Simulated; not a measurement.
The numbers below are computed, except where a source is named.
The lead ion Pb3+, 79 electrons, occupied as [Xe] 4f14 5d10 6s1 (the NIST ground configuration). Code: a radial shooting solver on a logarithmic mesh with Libxc functionals. Model: scalar-relativistic Kohn-Sham, PW91, spin-unpolarised, spherical densities, point nucleus.

Normalised radial functions P(r) = r R(r), r in bohr:

| r | 4p | 5d |
|---|---|---|
| 0.002665 | 0.0335 | 0.0002 |
| 0.003103 | 0.0428 | 0.0002 |
| 0.003583 | 0.0539 | 0.0003 |
| 0.004171 | 0.0686 | 0.0005 |
| 0.004817 | 0.0860 | 0.0007 |
| 0.005564 | 0.1075 | 0.0011 |
| 0.006477 | 0.1355 | 0.0016 |
| 0.00748 | 0.1678 | 0.0024 |
| 0.008708 | 0.2091 | 0.0035 |
| 0.01006 | 0.2555 | 0.0051 |
| 0.01171 | 0.3129 | 0.0076 |
| 0.01352 | 0.3749 | 0.0109 |
| 0.01562 | 0.4436 | 0.0155 |
| 0.01818 | 0.5208 | 0.0225 |
| 0.02099 | 0.5947 | 0.0316 |
| 0.02444 | 0.6666 | 0.0447 |
| 0.02823 | 0.7205 | 0.0613 |
| 0.03286 | 0.7499 | 0.0842 |
| 0.03795 | 0.7382 | 0.1118 |
| 0.04383 | 0.6743 | 0.1454 |
| 0.05102 | 0.5371 | 0.1868 |
| 0.05892 | 0.3347 | 0.2301 |
| 0.0686 | 0.0490 | 0.2760 |
| 0.07922 | -0.2697 | 0.3138 |
| 0.09223 | -0.6147 | 0.3389 |
| 0.1065 | -0.8924 | 0.3385 |
| 0.123 | -1.0561 | 0.3046 |
| 0.1432 | -1.0381 | 0.2245 |
| 0.1654 | -0.8017 | 0.1051 |
| 0.1925 | -0.3288 | -0.0575 |
| 0.2223 | 0.2663 | -0.2260 |
| 0.2589 | 0.9274 | -0.3854 |
| 0.2989 | 1.4507 | -0.4830 |
| 0.3452 | 1.7645 | -0.4970 |
| 0.4019 | 1.8151 | -0.4022 |
| 0.4642 | 1.6235 | -0.2123 |
| 0.5404 | 1.2617 | 0.0660 |
| 0.6241 | 0.8761 | 0.3601 |
| 0.7265 | 0.5197 | 0.6490 |
| 0.839 | 0.2759 | 0.8577 |
| 0.969 | 0.1265 | 0.9746 |
| 1.128 | 0.0466 | 0.9908 |
| 1.303 | 0.0150 | 0.9182 |
| 1.517 | 0.0037 | 0.7773 |
| 1.752 | 0.0008 | 0.6137 |
| 2.039 | 0.0001 | 0.4391 |
| 2.355 | 0.0000 | 0.2929 |
| 2.72 | 0.0000 | 0.1777 |
| 3.166 | 0.0000 | 0.0937 |
| 3.656 | 0.0000 | 0.0454 |
| 4.257 | 0.0000 | 0.0180 |
| 4.916 | 0.0000 | 0.0062 |
| 5.723 | 0.0000 | 0.0016 |
| 6.609 | 0.0000 | 0.0004 |

4p: eigenvalue -674.79 eV, 2 radial nodes at r = 0.0702, 0.209 bohr, <r> = 0.410 bohr, 90 % of the charge inside 0.594 bohr. 5d: eigenvalue -49.512 eV, 2 radial nodes at r = 0.183, 0.523 bohr, <r> = 1.28 bohr, 90 % of the charge inside 1.92 bohr.

The run behind this took 0.17 s of wall time on one thread (processor not recorded).
